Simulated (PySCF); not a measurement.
Spectrum to structure. Level of theory: TDDFT CAM-B3LYP/def2-SVPD, vertical, gas phase, core orbitals frozen in the response, def2 core potentials past Kr (PySCF). Geometries: PBE0-D3(BJ)/def2-SVP, one conformer each. Atoms past krypton carry core potentials; spin–orbit coupling is left out. The highest level found (7.00 eV, f 0.026 so far) is left out, since the window may have cut off a degenerate partner.

```
state  E (eV)  λ (nm)       f
   S1    6.48   191.3   0.113
   S2    6.49   191.0   0.113
   S3    6.69   185.3  0.0000
   S4    6.71   184.9  0.0002
   S5    6.85   181.0  0.0000
   S6    6.86   180.7  0.0001
   S7    6.86   180.6  0.0002
   S8    6.87   180.5  0.0001
   S9    6.99   177.4   0.308
```

**Question.** Which structure fits?
A. `C(=C\CC)/CC`
B. `C[C@H](CC)C=C`
C. `CC1(C)CCC1`
D. `[H][In]([H])([H])(<-[N]#CC)<-[N]#CC`

**Answer.** D. Its S1, at 6.48 eV, is the lowest among the candidates; the nearest of the others has S1 at 7.06 eV. S1 is HOMO-1/HOMO→LUMO (72%), HOMO-1/HOMO→LUMO+6 (26%). Löwdin shares by element: HOMO (one of a set within 0.03 eV) hydrogen 53% or more, indium 41%; LUMO carbon 41% or more, indium 22% (atoms not listed hold the other 37%). At the same level the other candidates give, for their lowest levels:
- `CC1(C)CCC1`: 8.16 eV (f 0.006); 8.16 eV (f 0.094); 8.59 eV (f 0.040); 8.72 eV (f 0.003); 8.75 eV (f 0.079); T1 7.99 eV; HOMO -9.64, LUMO 1.33 eV
- `CC/C=C/CC`: 7.06 eV (f 0.463); 7.06 eV (f 0.067); 7.20 eV (f 0.027); 7.61 eV (f 0.014); 7.98 eV (f 0.024); T1 4.33 eV; HOMO -8.28, LUMO 1.42 eV
- `C=C[C@H](C)CC`: 7.38 eV (f 0.053); 7.39 eV (f 0.422); 7.68 eV (f 0.001); 7.93 eV (f 0.002); 8.08 eV (f 0.003); T1 4.39 eV; HOMO -8.74, LUMO 1.43 eV

Orbitals of the list HOMO-3 to LUMO+2 that lie within 0.01 eV of each other are written together with a slash and their weights summed (≥ marks a lower bound); for degenerate orbitals outside that list single weights are arbitrary.
Triplets come from the Tamm–Dancoff approximation.

Run times: 4 timed runs behind this (TDDFT CAM-B3LYP/def2-SVPD; inputs of 16 to 18 atoms) needed 79 s to 5.4 min of wall time each, on one thread of AMD EPYC (where recorded). Some hosts were shared with other jobs, which can slow a run.
